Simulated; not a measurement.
Results of a calculation; reference values are marked as such.
Ionisation of neutral americium, [Rn] 5f7 7s2, to [Rn] 5f7 7s1 as the strength of local exchange is varied. Level of theory: Dirac Kohn-Sham, Slater X-alpha exchange (alpha = 2/3 is LDA exchange), no correlation, spin-unpolarised, spherical densities, point nucleus; open shells fill j = l - 1/2 first (a radial shooting solver on a logarithmic mesh with Libxc functionals).

alpha  E(Am) (hartree)  exchange (hartree)  IE (eV)  -e of the level emptied (eV)  <r> of it (bohr)
0.667      -30496.0081           -483.3401    5.753                 3.229 (7s1/2)             4.147
0.74       -30548.9558           -537.2208    6.103                 3.542 (7s1/2)             4.071
0.786      -30582.3698           -571.2708    6.332                 3.751 (7s1/2)             4.022
0.878      -30649.3127           -639.5970    6.807                 4.189 (7s1/2)             3.928
0.894      -30660.9705           -651.5107    6.892                 4.267 (7s1/2)             3.912
0.964      -30712.0278           -703.7399    7.271                 4.621 (7s1/2)             3.843
1.023      -30755.1303           -747.8972    7.600                 4.929 (7s1/2)             3.787

NIST Atomic Spectra Database: 5.974 eV (measured). The Delta-SCF value meets it near alpha = 0.71. Spin polarisation and multiplet splitting are left out, so open shells lie too high by an amount that depends on their filling.

Beside tabulated values, note that spin-unpolarised runs miss the spin-polarisation part of the exchange energy of open shells.

Run times: 14 timed runs behind this took 0.28 to 0.33 s of wall time each (median 0.29 s), on one thread (processor not recorded).
